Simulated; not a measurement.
Results at the PBE0-D4/def2-TZVP geometry: size of the dipole moment (PBE/def2-TZVPP) 1.73 D; HOMO–LUMO gap (ωB97M-V/def2-TZVPP) 11.10 eV; LUMO energy (PBE0/def2-TZVPP) -0.65 eV.

Which molecule gave them?
A. `[CH3][AlH][Te][SiH3]`
B. `O=C1O[Si]1(F)F`
C. `BOB[SiH3]`
D. `F[C]1=[C](F)[GeH2]1`

D. The others give `[CH3][AlH][Te][SiH3]`: 1.26, 8.98, -1.30; `BOB[SiH3]`: 0.60, 10.24, -1.97; `O=C1O[Si]1(F)F`: 1.86, 11.42, -1.54.

Wall times of runs on species here: PBE0-D4/def2-TZVP vibrational analysis (2 runs), 2 to 2.1 min each. They ran on 2 threads of Arm Neoverse V1. Shared hosts; development build.
